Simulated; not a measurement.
Hs+, 107 electrons, occupied as [Rn] 5f14 6d5 7s2. Method: scalar-relativistic Kohn-Sham, LDA (Slater exchange, Perdew-Wang correlation), spin-polarised, spherical densities, finite nucleus; open shells are filled with parallel spins first (spin-orbit coupling, left out, can overturn this in heavy ions); Fermi nuclear charge, rms radius 5.97 fm (estimated from 0.836 A^(1/3) + 0.57 fm); computed with a radial shooting solver on a logarithmic mesh with Libxc functionals.

Unscreened Slater integrals over Kohn-Sham orbitals (cm^-1). They are taken over the spin-up orbitals. Empty in this configuration: 7p.

integral    value
F0(6d,6d)  102520
F2(6d,6d)   54178
F4(6d,6d)   36039
F0(6d,7s)   85873
G2(6d,7s)   31864
F0(6d,5f)  129130
F2(6d,5f)   37383
F4(6d,5f)   18483
G1(6d,5f)   13978
G3(6d,5f)   12004
G5(6d,5f)  9513.9
F0(6d,6p)  119550
F2(6d,6p)   57151
G1(6d,6p)   62921
G3(6d,6p)   39496
F0(6d,7p)   65517
F2(6d,7p)   24098
G1(6d,7p)   13456
G3(6d,7p)   10258
F0(7s,7s)   77162
F0(7s,5f)   98208
G3(7s,5f)  4479.2
F0(7s,6p)   93525
G1(7s,6p)   10868
F0(7s,7p)   62127
G1(7s,7p)   31969
F0(5f,5f)  246980
F2(5f,5f)  124950
F4(5f,5f)   82833
F6(5f,5f)   61356
F0(5f,6p)  178470
F2(5f,6p)   73021
G2(5f,6p)   38087
G4(5f,6p)   29697
F0(5f,7p)   70784
F2(5f,7p)  9651.3
G2(5f,7p)  2280.0
G4(5f,7p)  2051.3
F0(6p,6p)  152730
F2(6p,6p)   83674
F0(6p,7p)   68612
F2(6p,7p)   16008
G0(6p,7p)  2603.6
G2(6p,7p)  3626.8
F0(7p,7p)   54404
F2(7p,7p)   29782

Derived for the open shells (J is the average intra-shell exchange parameter used in DFT+U). 6d: Racah B = F2/49 - 5 F4/441 = 697.1 cm^-1, C = 35 F4/441 = 2860 cm^-1, C/B = 4.10, F4/F2 = 0.665, J = (F2 + F4)/14 = 6444 cm^-1.

The calculation behind this took 0.36 s (wall time) on one thread (processor not recorded).
